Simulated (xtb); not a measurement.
silylarsine (H5AsSi), singlet, from a rough starting geometry.

xtb was given this input:
```
$ xtb mol.xyz --gfn 2 --opt vtight --json

# file mol.xyz
7

Si    -0.85132908     0.06085957    -0.06498251
As     1.44433851    -0.16672975    -0.67504365
H     -1.65892576    -0.68769829    -0.98185997
H     -1.27043835     1.46983861    -0.24878330
H     -1.23503766    -0.28395916     1.32429793
H      1.64859289    -1.18959167     0.37608962
H      1.83512710     0.92185758     0.36303131
```

Task: What does this run give for the dipole moment, HOMO-LUMO gap, total energy at the end of the optimisation?

Result: 
| Property | Value |
|---|---|
| dipole moment | 0.48 D |
| HOMO-LUMO gap | 4.86 eV |
| total energy at the end of the optimisation | -6.6397 Eh |
